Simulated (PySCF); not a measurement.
Al2(mu-F)2(Br)4 (Al₂Br₄F₂), SMILES [F][Al]([Br])[Br].[F][Al]([Br])[Br] (of the two monomers; the molecule is their bridged dimer), neutral, multiplicity 1.

Geometry: B3LYP-D3(BJ)/def2-SVP. The isomer is the one that the SMILES or the coordinates give; other isomers of the formula were not compared.

All values below come from B3LYP-D3(BJ)/def2-SVP (PySCF).

Frequencies are harmonic and unscaled.

```
mode  ν (cm⁻¹)  IR (km/mol)  moving atoms (share of kinetic energy)
----  --------  -----------  --------------------------------------
1           22          0.3                                 Br 90 %
2           34          0.0                                Br 100 %
3           62          0.0                                Br 100 %
4           84          0.0                        Br 87 %, Al 13 %
5           99          8.5                Br 70 %, Al 18 %, F 12 %
6          112          8.6                Al 40 %, F 38 %, Br 22 %
7          174          0.0                         Al 73 %, F 19 %
8          175          0.0                                  F 96 %
9          199          0.0                                 Br 93 %
10         251         13.0                         F 81 %, Br 19 %
11         302         11.8                Br 52 %, F 27 %, Al 21 %
12         443          0.0                         F 78 %, Al 22 %
13         464          0.0                         F 53 %, Al 42 %
14         524          0.0                        Al 84 %, Br 16 %
15         554         97.0                         F 53 %, Al 47 %
16         558        377.3                        Al 85 %, Br 13 %
17         579        533.4                         F 52 %, Al 47 %
18         637          0.0                         Al 52 %, F 46 %
```
